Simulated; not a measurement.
C₁₀H₂₄NO₃Ta⁻, that is Ta(NMe)(OiPr)3 with one electron more. The state is a doublet with charge -1. Geometry r2SCAN-D4/def2-SVP, that of the neutral singlet.

```xyz
39

Ta    0.211    0.140   -0.083
N     0.775   -1.485   -0.579
C     1.307   -2.745   -0.959
H     0.999   -3.029   -1.985
H     2.415   -2.753   -0.938
H     0.964   -3.556   -0.286
O     1.761    1.185    0.396
C     2.137    2.412    0.991
C     2.364    2.198    2.481
C     1.091    3.484    0.708
H     3.095    2.716    0.524
H     1.422    1.897    2.968
H     2.727    3.120    2.963
H     3.106    1.402    2.643
H     0.937    3.603   -0.376
H     0.124    3.209    1.167
H     1.395    4.459    1.123
O    -0.989   -0.052    1.400
C    -1.537   -1.056    2.243
C    -0.423   -1.760    3.004
C    -2.379   -2.016    1.414
H    -2.193   -0.531    2.965
H     0.244   -2.281    2.297
H    -0.832   -2.500    3.710
H     0.176   -1.032    3.573
H    -3.167   -1.469    0.874
H    -1.740   -2.526    0.674
H    -2.856   -2.776    2.052
O    -0.758    0.928   -1.539
C    -1.143    0.652   -2.878
C    -2.040   -0.578   -2.911
C     0.092    0.500   -3.754
H    -1.723    1.531   -3.222
H    -1.480   -1.455   -2.546
H    -2.392   -0.785   -3.934
H    -2.917   -0.432   -2.262
H     0.727    1.397   -3.685
H     0.684   -0.370   -3.422
H    -0.186    0.352   -4.809
```

In the def2 sets Ta takes a core potential; there is no spin–orbit coupling. Single mean-field runs in def2-TZVP are fitted with def2-universal-jkfit. At PBE-D4/def2-TZVP, PBE0-D4/def2-TZVP the highest occupied level of the charge -1 doublet lies above zero (up to 2.74 eV). By energy differences it is unbound by 1.55 eV (vertical, to the charge 0 singlet, at PBE0-D4/def2-TZVP) and held by the finite basis. At PBE-D4/def2-TZVP the gap within one spin of the charge -1 doublet nearly closes, so an electron or hole may be smeared out by delocalisation error.

Estimate the α-spin orbital energies around the gap (eV) with PBE-D4/def2-TZVP, PBE0-D4/def2-TZVP.


```tsv
orbital	PBE-D4/def2-TZVP	PBE0-D4/def2-TZVP
HOMO−5	-3.37	-4.54
HOMO−4	-2.99	-4.15
HOMO−3	-2.83	-3.92
HOMO−2	-2.01	-2.84
HOMO−1	-1.71	-2.60
HOMO	2.73	2.74
LUMO	2.80	3.76
LUMO+1	3.15	4.12
LUMO+2	3.19	4.17
LUMO+3	3.37	4.34
LUMO+4	3.49	4.60
LUMO+5	3.89	4.92
β HOMO	-1.69	-2.56
β LUMO	2.85	3.72
```

Wall time of the runs with 39 atoms in the input: PBE-D4/def2-TZVP single point, 7 s; PBE0-D4/def2-TZVP single point, 8.5 s. They ran on one NVIDIA H100 GPU, with 2 threads of AMD EPYC 7R13. Launch command: `dft run in.yaml --threads 2 --pin off --events-out ev --progress --plain --max-ram 20480MiB --backend cuda --devices 0, --max-vram 18GiB`. This isn't a like-for-like benchmark. The hosts and some GPUs were shared with other jobs. The program was a development build.
